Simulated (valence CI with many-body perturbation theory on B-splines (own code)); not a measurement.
# Sensitivity of CI+MBPT for Fr56+

Calculated by relativistic CI+MBPT: three valence electrons over a frozen Dirac-Fock core [Ar] 3d10, radial functions for each j: 6 s, 6 p, 5 d, 3 f, 1 g, with the one-electron correlation potential Σ1, the two-electron term Σ2, the three-electron term Σ3, Breit, model QED; selected CI, second order for the rest, scaled by the run's own slope (own B-spline code, finite nucleus).

No measured spectrum was set against this ion. As an estimate, large intervals hold to a few tenths of a per cent, small ones and those within an open d or f shell to about a per cent.

The reference run has the lowest level (4s^2 4p1/2) J=1/2 and an ionisation energy of 3636.21 eV. Its largest variational space holds 2737 state functions.

Levels are named by their leading jj configuration (3d3/2^4 stands for four electrons in 3d with j = 3/2), which in mixed levels can hold well under half, so a name can repeat and another be missing. Letters in brackets count levels of one name in rising energy.

Changed runs:
A. averaging of valence orbitals over low configurations on → off
B. scale of Σ1 1 → 0.8; logarithmic knot step 0.27 → 0.33
C. hole-hole ladder in Σ2 on → off; core polarisation of operators on → off
D. factor on the speed of light 1 → 1.1 (bad on purpose)

Excitation energies of the reference run in cm⁻¹, and shifts in cm⁻¹:

| Level | Reference | A | B | C | D |
| --- | --- | --- | --- | --- | --- |
| (4s 4p1/2^2) J=1/2 | 1067730 | +11 | +271 | +11 | -42793 |
| (4s^2 4p3/2) J=3/2 | 1883470 | -1.9 | -656 | -27 | -410112 |
| (4s 4p1/2 4p3/2) J=3/2 [a] | 2808080 | +16 | -378 | -118 | -448504 |
| (4s 4p1/2 4p3/2) J=5/2 | 2896800 | +14 | -381 | -59 | -450212 |
| (4s 4p1/2 4p3/2) J=3/2 [b] | 3016690 | +10 | -375 | -1.4 | -449818 |
| (4s 4p1/2 4p3/2) J=1/2 | 3035940 | +9.1 | -386 | +14 | -449074 |
| (4s^2 4d3/2) J=3/2 | 3570320 | +30 | -137 | +2.6 | -430993 |
| (4s^2 4d5/2) J=5/2 | 3944860 | +32 | -388 | -24 | -505457 |
| (4p1/2^2 4p3/2) J=3/2 | 4078740 | +18 | -103 | +26 | -490344 |
| (4s 4p1/2 4d3/2) J=3/2 [a] | 4412010 | +37 | +155 | -110 | -465545 |
| (4s 4p1/2 4d3/2) J=5/2 | 4493810 | +39 | +150 | -69 | -469562 |
| (4s 4p1/2 4d3/2) J=1/2 | 4625920 | +46 | +147 | -18 | -470849 |
| Ionisation energy (eV) | 3636.21 | +0.00035 | -0.43 | -0.021 | -61.89 |

Timing: 5 timed runs behind this took 34 to 42 s of wall time each (median 38 s), on one thread of Arm Neoverse N1. The hosts were shared with other jobs, which can slow a run.
